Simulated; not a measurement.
Reaction (ligand exchange at the Si–O bond): `C[S][Mg][O][SiH3]` + `N[CH2][GeH3]` → `[SiH3]N[CH2][GeH3]` + `C[S][Mg][OH]`

Calculated with an electronic-structure code (gas phase, PBE0-D4/def2-TZVP geometries, no zero-point term in ΔE). CCSD(T)/CBS adds triple-zeta CCSD(T) − MP2 to the extrapolated MP2 energy (def2 sets, frozen cores). Functionals use def2-TZVPP. For Ge, Mg outer-core shells are correlated without core-valence functions, which leaves a few kJ/mol of doubt a bond. Scalar relativity is left out up to krypton. Each species was taken in one conformer, which may not be the lowest.

`C[S][Mg][O][SiH3]`:

Cartesian coordinates in Å:
```
C -2.491 -1.865 0.746
S -2.412 -0.103 1.224
Mg -0.411 0.590 0.387
O 1.163 1.123 -0.274
Si 2.580 1.614 -0.867
H -2.480 -1.996 -0.336
H -3.437 -2.251 1.125
H -1.685 -2.446 1.194
H 3.711 0.829 -0.289
H 2.634 1.453 -2.350
H 2.829 3.053 -0.561
```

`N[CH2][GeH3]`:

Z-matrix (Å, degrees):
```
C
Ge 1 1.966
N 1 1.455 2 109.9
H 1 1.093 2 106.8 3 118.0
H 1 1.100 2 108.8 3 -126.9
H 2 1.540 1 110.4 3 173.0
H 2 1.542 1 108.9 3 53.8
H 2 1.536 1 110.6 3 -65.7
H 3 1.013 1 111.1 2 176.9
H 3 1.012 1 111.0 2 -64.1
```

`[SiH3]N[CH2][GeH3]`:

Cartesian coordinates in Å:
```
Si -0.379 -1.871 -1.162
N 0.034 -0.762 0.085
C -0.495 0.586 0.141
Ge 0.770 1.812 1.022
H 0.431 -3.098 -0.951
H -1.823 -2.257 -1.203
H -0.064 -1.245 -2.475
H 0.309 -1.135 0.980
H -0.642 0.955 -0.879
H -1.472 0.653 0.639
H 2.038 1.965 0.167
H 1.162 1.205 2.384
H 0.132 3.194 1.255
```

`C[S][Mg][OH]`:

```xyz
8

C     1.267   -0.190   -1.197
S    -0.394   -0.950   -1.144
Mg   -1.308   -0.095    0.764
O    -1.988    0.619    2.222
H     1.761   -0.569   -2.091
H     1.216    0.896   -1.272
H     1.871   -0.468   -0.333
H    -2.425    0.756    3.051
```

```tsv
level	ΔE (kJ/mol)
revPBE	73.4
HF/def2-SVP	87.7
```

(1) What does CCSD(T)/CBS give? (Best estimate.)

Largest T1 diagnostic among the species: 0.011.

Answers

(1) The program gave: +78.3 kJ/mol. The listed levels differ from it by -4.9, 9.4 kJ/mol.

Leaving LDA and LC-ωPBE aside and taking each functional with its dispersion term where it has one, the values, not all of them listed here, spread over 15.8 kJ/mol, from revPBE-D4 to B97M-V. LDA lies −6.9 kJ/mol from PBE without D4. In def2-TZVPP, CCSD(T) changes the Hartree–Fock value by −12.6 kJ/mol (the triples alone add −1.5 kJ/mol) and MP2 changes it by −15.4 kJ/mol. The D4 term adds −5.3 kJ/mol with B3LYP and −3.0 kJ/mol with PBE0; it sums over pairs of atoms, weighted by their polarisabilities, and B3LYP, whose exchange is more repulsive, gets the larger term.

B3LYP here is the variant with VWN-RPA as its local correlation; programs differ in this.

CCSD(T)/CBS has its own doubt, a few kJ/mol and more with outer-core shells, so smaller differences from it don't rank the levels.

Wall times of runs on species here (8 to 13 atoms): revPBE-D4/def2-TZVPP single point (4 runs), 1.6 to 3.6 s each on 2 to 4 threads; PBE-D4/def2-TZVPP single point (4 runs), 2.4 to 4.2 s each on 2 to 4 threads; PBE0-D4/def2-TZVPP single point (4 runs), 2.5 to 6 s each on 2 to 4 threads; B97M-V/def2-TZVPP single point (4 runs), 6.5 to 14 s each on 2 to 4 threads; PBE0-D4/def2-TZVP relaxation (4 runs), 21 to 61 s each on 2 to 4 threads, plus one NVIDIA H100 GPU for one of the runs; PBE0-D4/def2-TZVP vibrational analysis (4 runs), 80 s to 2.3 min each on 2 to 4 threads, plus one NVIDIA H100 GPU for one of the runs. They ran on various AMD EPYC, Arm Neoverse and Intel Xeon processors (where recorded). Some hosts and some GPUs were shared with other jobs. The program was a development build.
